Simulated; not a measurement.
The numbers below are computed, except where a source is named.
Rg I, 111 electrons, occupied as [Hg] 5f14 6p5.75 6d10 7s1 7d0.25 (fractional occupations, a model configuration). Code: a radial shooting solver on a logarithmic mesh with Libxc functionals. Model: scalar-relativistic Kohn-Sham, exchange-only LDA, spin-polarised, spherical densities, point nucleus; open shells are filled with parallel spins first (spin-orbit coupling, left out, can overturn this in heavy ions).

Local quantities along the radius. ELF = 1/(1 + alpha^2) is the electron localisation function; alpha = (tau - tau_W)/tau_unif compares the Pauli kinetic energy density with that of the uniform gas (summed over spins); s = |grad rho|/(2 (3 pi^2)^(1/3) rho^(4/3)) is the reduced gradient; r v_xc is r times the local exchange-correlation potential of spin up (hartree bohr). tau is taken from the large components.

r (bohr)     ELF    alpha       s    r v_xc
0.0008021  1.000  0.01430   1.086   -0.1492
0.001178   1.000  0.02005  0.9210   -0.1913
0.001729   0.999  0.03022  0.8139   -0.2418
0.002538   0.997  0.05039  0.7568   -0.2996
0.003757   0.990  0.09801  0.7458   -0.3620
0.005515   0.952   0.2243  0.7751   -0.4187
0.008097   0.740   0.5931  0.7995   -0.4637
0.01189    0.372    1.299  0.6501   -0.5087
0.01745    0.422    1.171  0.3380   -0.6037
0.02562    0.720   0.6238  0.3123   -0.7535
0.03762    0.676   0.6922  0.4577   -0.8597
0.05523    0.349    1.364  0.3578   -0.9162
0.08109    0.625   0.7745  0.2115    -1.112
0.119      0.555   0.8953  0.4139    -1.209
0.1748     0.431    1.149  0.1728    -1.292
0.2587     0.683   0.6813  0.3808    -1.456
0.3798     0.295    1.546  0.3527    -1.288
0.5575     0.651   0.7327  0.3015    -1.445
0.8186     0.448    1.109  0.4842    -1.329
1.202      0.529   0.9445  0.4991    -1.204
1.764      0.494    1.011  0.6877    -1.060
2.59       0.350    1.363   1.095   -0.8539
3.803      0.118    2.730   2.325   -0.5610
5.583      0.007    12.19   6.956   -0.2621
8.197      0.000    381.4   14.62  -0.09786
12.13      0.001    42.42   2.540   -0.1552
17.81      0.005    13.45  0.5092   -0.2745
26.15      0.018    7.441   1.341   -0.3690
38.39      0.006    12.64   5.675   -0.2831
56.36      0.000    105.4   29.81  -0.09805

On this mesh the ELF has minima near r = 0.014, 0.055, 0.14, 0.38, 0.82 bohr, which separate the shells, and maxima near 0.031 (0.75), 0.098 (0.69), 0.26 (0.68), 0.56 (0.65), 1.5 (0.54).

The calculation behind this took 0.68 s (wall time) on one thread of Arm Neoverse N1. The host was shared, so the time is rough.
